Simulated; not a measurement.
The numbers below are computed, except where a source is named.
Si4+, 10 electrons, occupied as [Ne].

Level of theory: non-relativistic Kohn-Sham, PBE, spin-polarised, spherical densities, point nucleus (a radial shooting solver on a logarithmic mesh with Libxc functionals).

Energy parts (hartree):
total: -285.42809
kinetic: 285.07283
electron-nucleus: -660.35551
Hartree: 109.27954
exchange-correlation: -19.42496

Orbitals (lengths in bohr, moments of r in powers of bohr; r(90%) holds 90 % of the orbital's charge):
orbital  occ.  eigenvalue (hartree)     <r>  r(90%)    <r^2>
1s          2             -67.48041  0.1116   0.199  0.01677
2s          2              -7.04300  0.5661   0.890   0.3821
2p          6              -5.45804  0.5317   0.891   0.3549

The highest occupied level is 2p at -148.52 eV. The electron density at the nucleus is 1762 e/bohr^3. Summed over all electrons, <r^2> = 2.927 bohr^2, which gives a Langevin (diamagnetic) susceptibility term of -2.32 x 10^-6 cm^3/mol.

The run behind this needed 0.16 s on one thread (processor not recorded).
